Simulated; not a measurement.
Program: an electronic-structure code. Geometries: PBE0-D4/def2-TZVP. ΔE: electronic, gas phase. CCSD(T)/CBS is the MP2 limit (def2-TZVPP, def2-QZVPP) plus CCSD(T) − MP2 in def2-TZVPP, frozen cores. DFT in def2-TZVPP. Each species was taken in one conformer, which may not be the lowest.

`BB(C)[SiH2]F` + `CO[SiH](O)F` → `CO[SiH](F)O[SiH2]F` + `BBC`  (cleavage of the Si–B bond)

CCSD(T)/CBS gives -33.1 kcal/mol.

**Question.** Another level gave -32.2 kcal/mol. Which?
A. CCSD/def2-TZVPP
B. ωB97X-V/def2-TZVPP
C. PBE/def2-TZVPP
D. r2SCAN-D4/def2-TZVPP

**Answer.** B. ωB97X-V -32.2, r2SCAN-D4 -30.5, CCSD/def2-TZVPP -34.0, PBE -25.5 kcal/mol.

Largest T1 diagnostic among the species: 0.013.

In def2-TZVPP, CCSD(T) changes the Hartree–Fock value by +7.5 kcal/mol (the triples alone add +1.1 kcal/mol) and MP2 changes it by +6.2 kcal/mol. From PBE to PBE0 (25 % exact exchange), in def2-TZVPP and without D4, ΔE moves by −2.9 kcal/mol.

CCSD(T)/CBS has its own doubt, a few kJ/mol and more with outer-core shells, so smaller differences from it don't rank the levels.

Wall-clock times of runs on species here: PBE0-D4/def2-TZVP vibrational analysis (2 runs), 63 s to 1.8 min each. They ran on 2 to 4 threads of Arm Neoverse V1 (where recorded). Some shared hosts; development build.
